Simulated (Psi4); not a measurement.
C$_{4}$H$_{16}$Ga$_{2}$N$_{2}$, singlet, at a GFN2-xTB geometry (such geometries of metal compounds can be far from the true shape); HF/6-31G in Psi4.

Here is a job for Psi4.
```
memory 2 GB

molecule {
0 1
  Ga    1.14900154   -0.00084733   -0.88425585
  Ga   -1.04245217    0.01549788    1.00755494
  N    -0.10422204    1.40964506   -0.13290902
  C    -0.98172425    1.97941191   -1.15432112
  C     0.56512796    2.46136838    0.63337210
  H    -1.76613749    2.60013032   -0.70014121
  H    -0.41263851    2.59003509   -1.86857291
  H    -1.46085443    1.16037663   -1.70226403
  H     1.18756398    3.08912486   -0.01832883
  H    -0.16504616    3.09921346    1.14933557
  H     1.20905695    1.99018046    1.38336372
  H     2.55278009    0.12239766   -0.23233722
  H     0.97080752   -0.12094583   -2.42291354
  N     0.04977109   -1.41713207    0.06989830
  C     0.82290467   -2.27051380    0.97286130
  C    -0.75306660   -2.21794577   -0.85318141
  H     0.16196460   -2.90356459    1.58000529
  H     1.51457474   -2.91365319    0.41234089
  H     1.40630292   -1.63056830    1.64313458
  H    -0.11579939   -2.85889677   -1.47763892
  H    -1.46929837   -2.84880154   -0.30920723
  H    -1.31364527   -1.54187053   -1.50839112
  H    -0.60135701    0.14592315    2.49052688
  H    -2.53959868   -0.09476306    0.60750610
}

set basis 6-31g
set reference uhf
set stability_analysis follow
set scf_type pk

energy('scf')
print_variables()
```

It wrote (shortened):

```
   => Loading Basis Set <=

    Name: 6-31G
    Role: ORBITAL
    Keyword: BASIS

         ---------------------------------------------------------
                                   SCF
               by Justin Turney, Rob Parrish, Andy Simmonett
                          and Daniel G. A. Smith
                              UHF Reference
         ---------------------------------------------------------

  ==> Geometry <==

    Molecular point group: c1
    Full point group: C1

    Geometry (in Angstrom), charge = 0, multiplicity = 1:

       Center              X                  Y                   Z               Mass
    ------------   -----------------  -----------------  -----------------  -----------------
         GA           1.142164110021    -0.001787478286    -0.892168134196    68.925573500000
         GA          -1.049289599979     0.014557731714     0.999642655804    68.925573500000
         N           -0.111059469979     1.408704911714    -0.140821304196    14.003074004430
         C           -0.988561679979     1.978471761714    -1.162233404196    12.000000000000
         C            0.558290530021     2.460428231714     0.625459815804    12.000000000000
         H           -1.772974919979     2.599190171714    -0.708053494196     1.007825032230
         H           -0.419475939979     2.589094941714    -1.876485194196     1.007825032230
         H           -1.467691859979     1.159436481714    -1.710176314196     1.007825032230
         H            1.180726550021     3.088184711714    -0.026241114196     1.007825032230
         H           -0.171883589979     3.098273311714     1.141423285804     1.007825032230
         H            1.202219520021     1.989240311714     1.375451435804     1.007825032230
         H            2.545942660021     0.121457511714    -0.240249504196     1.007825032230
         H            0.963970090021    -0.121885978286    -2.430825824196     1.007825032230
         N            0.042933660021    -1.418072218286     0.061986015804    14.003074004430
         C            0.816067240021    -2.271453948286     0.964949015804    12.000000000000
         C           -0.759904029979    -2.218885918286    -0.861093694196    12.000000000000
         H            0.155127170021    -2.904504738286     1.572093005804     1.007825032230
         H            1.507737310021    -2.914593338286     0.404428605804     1.007825032230
         H            1.399465490021    -1.631508448286     1.635222295804     1.007825032230
         H           -0.122636819979    -2.859836918286    -1.485551204196     1.007825032230
         H           -1.476135799979    -2.849741688286    -0.317119514196     1.007825032230
         H           -1.320482699979    -1.542810678286    -1.516303404196     1.007825032230
         H           -0.608194439979     0.144983001714     2.482614595804     1.007825032230
         H           -2.546436109979    -0.095703208286     0.599593815804     1.007825032230

  Running in c1 symmetry.

  Rotational constants: A =      0.03984  B =      0.03484  C =      0.02442 [cm^-1]
  Rotational constants: A =   1194.36653  B =   1044.60902  C =    731.97798 [MHz]
  Nuclear repulsion = 1108.934365186855757

  Charge       = 0
  Multiplicity = 1
  Electrons    = 116
  Nalpha       = 58
  Nbeta        = 58

  ==> Algorithm <==

  SCF Algorithm Type is PK.
  DIIS enabled.
  MOM disabled.
  Fractional occupation disabled.
  Guess Type is SAD.
  Energy threshold   = 1.00e-06
  Density threshold  = 1.00e-06
  Integral threshold = 1.00e-12

  ==> Primary Basis <==

  Basis Set: 6-31G
    Blend: 6-31G
    Number of shells: 84
    Number of basis functions: 144
    Number of Cartesian functions: 144
    Spherical Harmonics?: false
    Max angular momentum: 2

  ==> Integral Setup <==

  Using in-core PK algorithm.
   Calculation information:
      Number of atoms:                  24
      Number of AO shells:              84
      Number of primitives:            232
[...]

    J tasked:                  Yes
    K tasked:                  Yes
    wK tasked:                  No
    Schwarz Cutoff:          1E-12

  Minimum eigenvalue in the overlap matrix is 7.7424887658E-04.
  Reciprocal condition number of the overlap matrix is 1.1554860797E-04.
    Using symmetric orthogonalization.

  ==> Pre-Iterations <==

  SCF Guess: Superposition of Atomic Densities via on-the-fly atomic UHF (no occupation information).

   -------------------------
    Irrep   Nso     Nmo
   -------------------------
     A        144     144
   -------------------------
    Total     144     144
   -------------------------

  ==> Iterations <==

                        Total Energy        Delta E     RMS |[F,P]|

   @UHF iter SAD: -4107.01375401517726   -4.10701e+03   0.00000e+00
   @UHF iter   1: -4112.07322437179755   -5.05947e+00   2.70510e-02 DIIS/ADIIS
   @UHF iter   2: -4112.59887229839478   -5.25648e-01   2.83361e-02 DIIS/ADIIS
   @UHF iter   3: -4115.43677394233600   -2.83790e+00   1.50080e-03 DIIS/ADIIS
   @UHF iter   4: -4115.45734437832380   -2.05704e-02   3.79516e-04 DIIS/ADIIS
   @UHF iter   5: -4115.45909154724177   -1.74717e-03   1.27405e-04 DIIS/ADIIS
   @UHF iter   6: -4115.45933394440453   -2.42397e-04   2.00873e-05 DIIS
   @UHF iter   7: -4115.45934557806140   -1.16337e-05   7.09181e-06 DIIS
   @UHF iter   8: -4115.45934681671679   -1.23866e-06   2.01098e-06 DIIS
   @UHF iter   9: -4115.45934694083098   -1.24114e-07   3.29461e-07 DIIS
  Energy and wave function converged.

    Wavefunction stable under totally symmetric rotations.
    Lowest totally symmetric eigenvalue: 0.247627
    Lowest UHF->UHF stability eigenvalues:
       A 0.247627

    Stability analysis over.

  ==> Post-Iterations <==

   @Spin Contamination Metric:   2.060573934E-13
   @S^2 Expected:                0.000000000E+00
   @S^2 Observed:                2.060573934E-13
   @S   Expected:                0.000000000E+00
   @S   Observed:                0.000000000E+00

    Orbital Energies [Eh]
    ---------------------

    Alpha Occupied:

[...]
      58A     -0.377393

    Alpha Virtual:

[...]
    Beta Occupied:

[...]
      58A     -0.377393

    Beta Virtual:

[...]
    Final Occupation by Irrep:
              A
    DOCC [    58 ]
    SOCC [     0 ]
    NA   [    58 ]
    NB   [    58 ]

  @UHF Final Energy: -4115.45934694083098

   => Energetics <=

    Nuclear Repulsion Energy =           1108.9343651868557572
    One-Electron Energy =               -7945.8634145375945081
    Two-Electron Energy =                2721.4697024099082228
    Total Energy =                      -4115.4593469408300734

  UHF NO Occupations:
  HONO-2 :   56  A 2.0000000
  HONO-1 :   57  A 2.0000000
  HONO-0 :   58  A 2.0000000
  LUNO+0 :   59  A 0.0000000
  LUNO+1 :   60  A 0.0000000
  LUNO+2 :   61  A 0.0000000
  LUNO+3 :   62  A 0.0000000

Computation Completed

Properties will be evaluated at   0.000000,   0.000000,   0.000000 [a0]

Properties computed using the SCF density matrix

 Multipole Moments:

 ------------------------------------------------------------------------------------
     Multipole            Electronic (a.u.)      Nuclear  (a.u.)        Total (a.u.)
 ------------------------------------------------------------------------------------

 L = 1.  Multiply by 2.5417464519 to convert [e a0] to [Debye]
 Dipole X            :          1.3907053           -1.4988209           -0.1081156
 Dipole Y            :          0.1912221           -0.2060880           -0.0148659
 Dipole Z            :          1.6093263           -1.7344378           -0.1251116
 Magnitude           :                                                    0.1660208

 ------------------------------------------------------------------------------------

  Variable Map:
  ----------------------------------------------------------------------------
[...]
  Array Variable Map:
  ----------------------------------------------------------------------------
[...]
[...]
```
